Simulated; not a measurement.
Species: C$_{3}$H$_{4}$O$_{2}$, SMILES `O=CCC=O` (charge 0, multiplicity 1).

Q: Give a relaxed geometry from B3LYP-D3(BJ)/def2-TZVP run with an electronic-structure code.

A: This is not unique; one that fits is the end point of this relaxation (other conformers can exist; outside a Z-matrix the atoms follow the SMILES, hydrogens last).
Cartesian coordinates (Å) in one orientation:
```xyz
9

O     -1.870     0.769     0.264
C     -1.260    -0.059    -0.360
C      0.117    -0.545     0.043
C      1.140     0.559    -0.180
O      2.141     0.421    -0.826
H     -1.669    -0.486    -1.296
H      0.419    -1.436    -0.504
H      0.095    -0.745     1.119
H      0.887     1.521     0.306
```
